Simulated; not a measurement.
Consider the cleavage of the Al–Al bond: `[AlH2][AlH][SeH]` + `NCN` → `NC[NH][AlH2]` + `[AlH2][SeH]`.

Program: an electronic-structure code. Geometries: PBE0-D4/def2-TZVP. ΔE: electronic, gas phase. CCSD(T)/CBS adds triple-zeta CCSD(T) − MP2 to the extrapolated MP2 energy (def2 sets, frozen cores). For Se outer-core shells are correlated without core-valence functions, which leaves a few kJ/mol of doubt a bond. Scalar relativity is left out up to krypton. One conformer a species, not always the lowest.

```tsv
level	ΔE (kcal/mol)
MP2/def2-TZVPP	-25.2
HF/CBS(def2)	-22.7
```

Problem. What does CCSD(T)/CBS give? (An estimate is asked.)

Solution. The calculation gave: -22.4 kcal/mol. The listed levels differ from it by -2.8, -0.3 kcal/mol.

Largest T1 diagnostic among the species: 0.011.

From BLYP to BHLYP (50 % exact exchange), in def2-TZVPP and without D4, ΔE moves by −0.8 kcal/mol. Leaving LDA and LC-ωPBE aside and taking each functional with its dispersion term where it has one, the values, not all of them listed here, spread over 6.8 kcal/mol, from B97M-V to PBE-D4. LDA lies −2.6 kcal/mol from PBE without D4.

CCSD(T)/CBS has its own doubt, a few kJ/mol and more with outer-core shells, so smaller differences from it don't rank the levels.

Wall-clock times of runs on species here (5 to 11 atoms): PBE-D4/def2-TZVPP single point (4 runs), 1.2 to 3.5 s each; PBE0-D4/def2-TZVP vibrational analysis (4 runs), 34 s to 3.2 min each. They ran on 2 threads of Arm Neoverse V1 (where recorded). Some hosts were shared, so the times are rough. The program was a development build.
